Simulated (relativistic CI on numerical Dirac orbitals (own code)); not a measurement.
# Electric-dipole transitions in Pa LXVII

Calculated at this level of theory: Dirac-Coulomb-Breit CI, orbitals from a KLI potential per configuration, QED by a radiative potential, unscaled Slater integrals (own radial code, finite nucleus).

Configurations in the expansion (outside the closed core [Ne]): 3s²3p⁶3d⁷, 3s²3p⁵3d⁸, 3s²3p⁴3d⁹, 3s3p⁶3d⁸, 3p⁶3d⁹, 3s3p⁵3d⁹, 3s²3p⁶3d⁶4s, 3s²3p⁶3d⁶4p, 3s²3p⁴3d⁸4s, 3s²3p⁶3d⁶4d, 3s²3p⁴3d⁸4p, 3s²3p⁵3d⁷4s, 3s²3p⁶3d⁶4f, 3s²3p⁵3d⁷4p, 3s²3p⁶3d⁵4s², 3s3p⁶3d⁷4s. Levels of other configurations are missing.

| λ vac (nm) | Lower | Upper | A (s⁻¹) | E lower (eV) | E upper (eV) |
| --- | --- | --- | --- | --- | --- |
| 0.39354 | 3s²3p⁶3d⁷ ⁴F9/2 [1] | 3s²3p⁶3d⁶4p ²H°11/2 [164] | 2.66e+13 | 0.00 | 3150.50 |
| 0.39376 | 3s²3p⁶3d⁷ ⁴F9/2 [1] | 3s²3p⁶3d⁶4p ⁴F°9/2 [163] | 2.23e+13 | 0.00 | 3148.75 |
| 0.88421 | 3s²3p⁶3d⁷ ²H9/2 [15] | 3s²3p⁵3d⁸ ²F°7/2 [71] | 1.96e+13 | 381.24 | 1783.44 |
| 0.89209 | 3s²3p⁶3d⁷ ⁴F9/2 [5] | 3s²3p⁵3d⁸ ²G°9/2 [61] | 8.39e+12 | 188.53 | 1578.34 |
| 0.89511 | 3s²3p⁶3d⁷ ⁴F7/2 [4] | 3s²3p⁵3d⁸ ⁴D°7/2 [60] | 7.94e+12 | 180.84 | 1565.98 |
| 0.89667 | 3s²3p⁵3d⁸ ²H°11/2 [35] | 3s²3p⁴3d⁹ ²G9/2 [90] | 2.70e+13 | 851.91 | 2234.62 |
| 0.89903 | 3s²3p⁶3d⁷ ²H11/2 [9] | 3s²3p⁵3d⁸ ²G°9/2 [61] | 2.04e+13 | 199.24 | 1578.34 |
| 0.89968 | 3s²3p⁶3d⁷ ²F7/2 [10] | 3s²3p⁵3d⁸ ²F°5/2 [63] | 1.64e+13 | 210.17 | 1588.26 |
| 0.90010 | 3s²3p⁶3d⁷ ⁴F9/2 [5] | 3s²3p⁵3d⁸ ⁴D°7/2 [60] | 8.16e+12 | 188.53 | 1565.98 |
| 0.90616 | 3s²3p⁶3d⁷ ⁴P5/2 [7] | 3s²3p⁵3d⁸ ⁴D°7/2 [60] | 9.41e+12 | 197.74 | 1565.98 |
| 0.90847 | 3s²3p⁶3d⁷ ²H9/2 [15] | 3s²3p⁵3d⁸ ²H°9/2 [69] | 1.13e+13 | 381.24 | 1746.00 |
| 0.99364 | 3s²3p⁵3d⁸ ⁴G°11/2 [20] | 3s3p⁶3d⁸ ⁴F9/2 [73] | 1.84e+13 | 634.62 | 1882.40 |
| 1.7860 | 3s²3p⁶3d⁷ ⁴F9/2 [1] | 3s²3p⁵3d⁸ ⁴D°7/2 [25] | 4.87e+12 | 0.00 | 694.20 |
| 1.8006 | 3s²3p⁶3d⁷ ⁴F7/2 [4] | 3s²3p⁵3d⁸ ⁴D°5/2 [37] | 2.50e+12 | 180.84 | 869.43 |
| 1.8077 | 3s²3p⁶3d⁷ ⁴F9/2 [5] | 3s²3p⁵3d⁸ ²G°7/2 [38] | 3.97e+12 | 188.53 | 874.39 |
| 1.8183 | 3s²3p⁶3d⁷ ²D5/2 [3] | 3s²3p⁵3d⁸ ²P°3/2 [28] | 3.55e+12 | 27.99 | 709.86 |
| 1.8259 | 3s²3p⁶3d⁷ ⁴P5/2 [7] | 3s²3p⁵3d⁸ ⁴S°3/2 [39] | 3.94e+12 | 197.74 | 876.78 |
| 1.8263 | 3s²3p⁶3d⁷ ²H11/2 [9] | 3s²3p⁵3d⁸ ²G°9/2 [40] | 3.79e+12 | 199.24 | 878.13 |
| 1.8513 | 3s²3p⁶3d⁷ ²D5/2 [3] | 3s²3p⁵3d⁸ ²D°5/2 [27] | 2.46e+12 | 27.99 | 697.71 |
| 1.8800 | 3s²3p⁶3d⁷ ⁴F9/2 [1] | 3s²3p⁵3d⁸ ⁴F°9/2 [23] | 2.42e+12 | 0.00 | 659.47 |

Terms are leading LS components. Brackets give the number of a level in order of energy, since labels repeat. The list gives strong lines, with weight on those to low levels, without lines whose two gauges differ by over a factor of 2.5, among the lowest 200 of 2750 levels, so that lines to higher ones, which can be the strongest, are missing. Levels whose partners in the same complex of configurations lie outside the list can be far off, and so can their lines. Rates are taken at the computed energies, electric ones in the length gauge.

At this charge energies of transitions that change n are usually good to better than 1 %, and those within a shell (Δn = 0) to a few per cent.

LS names give the leading component of a level, which can be under half, so a name can repeat, a term be missing and a line seem to break the LS rules.

Cost: the run behind this took 1.1 s of wall time on one thread (processor not recorded).
